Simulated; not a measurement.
The gradient vanishes at this geometry of Ru(O)4.

```xyz
5

Ru    -0.0021    -0.2246    -0.1559
O      1.0157     0.9751    -1.0427
O      0.5907    -0.7619     1.4633
O     -1.0212    -1.2247    -1.0218
O     -0.5831     1.2360     0.7571
```
Charge 0, spin multiplicity 5.

### Question
Is this stationary point a minimum or a saddle point for r2SCAN/def2-TZVP with def2 ECPs, unrestricted? Give the evidence from the Hessian.

### Answer
Minimum. Modes (cm⁻¹): 193, 198, 216, 258, 280, 594, 608, 797, 990. At this level the state lies 84.4 kcal/mol above the end found at multiplicity 1. At this point <S²> = 6.03. Spin–orbit coupling is left out, which matters for heavy atoms.
